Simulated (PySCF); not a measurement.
## Bonding in `CC(C)S[C@@H]1C[Si@@H]1CC#N`

Compound: C₇H₁₃NSSi.
SMILES with atom numbers: `[CH3:1][CH:2]([CH3:3])[S:4][C@@H:5]1[CH2:6][Si@@H:7]1[CH2:8][C:9]#[N:10]` (hydrogens: H11, H12, H13 on C1; H14 on C2; H15, H16, H17 on C3; H18 on C5; H19, H20 on C6; H21 on Si7; H22, H23 on C8)

Structure used (GFN2-xTB), in Å, numbered top down from 1:
```xyz
23
C7H13NSSi angstrom
C     -1.500   -1.191   -0.694
C     -2.008    0.027    0.057
C     -3.214    0.647   -0.630
S     -0.705    1.322    0.180
C      0.446    0.496    1.295
C      1.775    1.227    1.527
Si     1.974   -0.417    0.638
C      2.175   -0.338   -1.256
C      3.557   -0.423   -1.610
N      4.668   -0.509   -1.866
H     -2.288   -1.939   -0.759
H     -0.647   -1.634   -0.182
H     -1.203   -0.911   -1.702
H     -2.257   -0.240    1.088
H     -4.030   -0.072   -0.671
H     -3.550    1.529   -0.091
H     -2.957    0.942   -1.645
H     -0.069    0.167    2.189
H      1.893    2.153    0.981
H      2.061    1.341    2.563
H      2.465   -1.597    1.324
H      1.763    0.603   -1.625
H      1.645   -1.158   -1.742
```

Bond orders from the PBE0/pcSseg-1 density (PySCF). One conformer (not necessarily the lowest) at the GFN2-xTB geometry, without solvent, vibrations or thermal averaging.

How far do the computed orders between heavy atoms stray from the drawn ones?

The largest departure is 0.148, at Si7–C8 (drawn single, 0.852). Drawn single, order below 0.88: C5–C6 (0.874), Si7–C8 (0.852) and Si7–C5 (0.870).

Set the Mayer orders of the bonds between heavy atoms beside their lengths.

| bond | drawn as | length (Å) | Mayer order |
| --- | --- | --- | --- |
| C1–C2 | single | 1.519 | 1.000 |
| C2–C3 | single | 1.520 | 1.028 |
| C2–S4 | single | 1.841 | 0.985 |
| S4–C5 | single | 1.802 | 0.979 |
| C5–C6 | single | 1.535 | 0.874 |
| C6–Si7 | single | 1.880 | 0.972 |
| Si7–C8 | single | 1.907 | 0.852 |
| C8–C9 | single | 1.428 | 1.033 |
| C9–N10 | triple | 1.144 | 3.045 |
| Si7–C5 | single | 1.898 | 0.870 |

By pair of heavy elements: C–C: lowest C5–C6 (0.874, 1.535 Å), highest C8–C9 (1.033, 1.428 Å). C–S: all 2 within 0.02 of one another (0.979 to 0.985). C–Si: lowest Si7–C8 (0.852, 1.907 Å), highest C6–Si7 (0.972, 1.880 Å).

And the bonds to hydrogen?

C–H: 0.91 to 0.96 (12 bonds); H–Si: 0.94 (1 bond).

Sum the orders of all bonds at each heavy atom with more than one neighbour and set the sums beside the valence in the SMILES.

C1 3.871 (drawn 4), C2 3.940 (drawn 4), C3 3.909 (drawn 4), S4 1.964 (drawn 2), C5 3.650 (drawn 4), C6 3.730 (drawn 4), Si7 3.632 (drawn 4), C8 3.708 (drawn 4), C9 4.078 (drawn 4). Orders between atoms that aren't bonded are not in these sums.

For a closed shell the Mayer order of atoms A and B is Σ (PS)μν (PS)νμ over the basis functions μ on A and ν on B, with P the density and S the overlap matrix.

These values come from a run that also computed NMR shieldings. On one thread of an Arm Neoverse N1, shared host with 64 logical CPUs at a one-minute load of 61, this took 2.0 min and 1.2 GiB of memory at its peak.
